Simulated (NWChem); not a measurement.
```tsv
	SMILES	formula	geometry optimised at
A	[NH2][GeH3]	GeNH5	B3LYP/6-31G* (spherical d)
B	[CH3][Zn][SH]	CH4SZn	PBE0/def2-SVP
C	F[Se][GeH3]	GeH3SeF	PBE0/def2-SVP
D	[CH3][Cd][SH]	CH4CdS	PBE0/def2-SVP
```

Task: Rank by lowest singlet excitation energy, lowest first, as NWChem gives it at B3LYP/def2-SVPD, TDA; def2 core potentials past Kr. Flexible species stand in one conformer each, which need not be the lowest.

Result: C (2.99 eV), D (4.77 eV), B (5.18 eV), A (5.97 eV)
